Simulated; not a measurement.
Problem. These are the eigenvalues of the occupied orbitals of an atom or ion with whole-number occupations (eV). All-electron calculation, scalar-relativistic Kohn-Sham, LDA (Slater exchange, Perdew-Wang correlation), spin-polarised, spherical densities, point nucleus. Program: a radial shooting solver on a logarithmic mesh with Libxc functionals.

| orbital | eigenvalue |
|---|---|
| 1s up | -110007.5 |
| 1s down | -110007.5 |
| 2s up | -20421.62 |
| 2s down | -20421.61 |
| 2p up | -17092.25 |
| 2p down | -17092.24 |
| 3s up | -5137.526 |
| 3s down | -5137.520 |
| 3p up | -4208.556 |
| 3p down | -4208.549 |
| 3d up | -3376.342 |
| 3d down | -3376.336 |
| 4s up | -1310.333 |
| 4s down | -1310.324 |
| 4p up | -1006.692 |
| 4p down | -1006.682 |
| 4d up | -692.4458 |
| 4d down | -692.4356 |
| 4f up | -355.7565 |
| 4f down | -355.7459 |
| 5s up | -309.2816 |
| 5s down | -309.2600 |
| 5p up | -216.4257 |
| 5p down | -216.4018 |
| 5d up | -116.7792 |
| 5d down | -116.7456 |
| 6s up | -71.4833 |
| 6s down | -71.4049 |
| 6p up | -48.1548 |
| 6p down | -48.0436 |
| 7p up | -18.1493 |

Which element is it, and in what charge state? The configuration may be excited. Open shells, if any, are filled with parallel spins first.

Solution. Z = 90, thorium, charge +3: Th3+ in [Rn] 7p1. The list shows which subshells hold electrons but not how many an open one holds; the 1s level, -4042.7 hartree, gives Z - s = 89.9 by -(Z - s)^2/2, which with screening and relativity narrows Z to a few neighbours, and the depths of the outer levels then fix element, charge and occupations together.

Time and hardware: the run behind this took 0.42 s of wall time on one thread (processor not recorded).
